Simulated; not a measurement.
Reactions of FH₂InSe, SMILES `[F][InH][SeH]`.

Calculated with an electronic-structure code (gas phase, PBE0-D4/def2-TZVP geometries, no zero-point term in ΔE). CCSD(T)/CBS is the MP2 limit (def2-TZVPP, def2-QZVPP) plus CCSD(T) − MP2 in def2-TZVPP, frozen cores. This one scheme is used for every species. Double bonds are as drawn, so ΔE can hold a change between cis and trans. def2 core potentials past Kr. For I, In, Se outer-core shells are correlated without core-valence functions, which leaves a few kJ/mol of doubt a bond. Scalar relativity is left out up to krypton. Each species was taken in one conformer, which may not be the lowest. Close contacts that the SMILES don't draw, and that count in the energies: Se···B 2.35 Å in `CBC[SeH]`.

Problem. Order these by ΔE at CCSD(T)/CBS, lowest first. (Estimate.)
A. `[F][InH][SeH]` + `CBCC(O)=S` → `O[C](=S)[InH][F]` + `CBC[SeH]`
B. `[F][InH][SeH]` + `C/N=C(\C)[SiH3]` → `[CH3][In]([F])[SeH]` + `C/N=C\[SiH3]`
C. `[F][InH][SeH]` + `C=C(O)SC` → `[SeH][InH2]` + `C=C(O)SCF`
D. `[F][InH][SeH]` + HI → `[F][InH][I]` + H₂Se
E. `[F][InH][SeH]` + `[SiH3][SeH]` → `[SeH][SiH2][SeH]` + `[F][InH2]`
F. `[F][InH][SeH]` + `CCC(O)=S` → `CC[SeH]` + `O[C](=S)[InH][F]`
G. `[F][InH][SeH]` + H₂O → `[OH][InH][F]` + H₂Se

Solution. D (-32.5 kJ/mol), B (-19.4 kJ/mol), E (+49.0 kJ/mol), G (+89.0 kJ/mol), A (+113.2 kJ/mol), F (+131.0 kJ/mol), C (+152.5 kJ/mol).

Largest T1 diagnostic: 0.019, for `O[C](=S)[InH][F]`.

Wall times of runs on species here (2 to 14 atoms): PBE0-D4/def2-TZVPP single point (20 runs), 0.2 to 8.5 s each; PBE0-D4/def2-TZVP vibrational analysis (14 runs), 0.8 s to 3.1 min each. They ran on 2 to 4 threads of various AMD EPYC, Arm Neoverse and Intel Xeon processors (where recorded). Some hosts were shared, so the times are rough. The program was a development build.
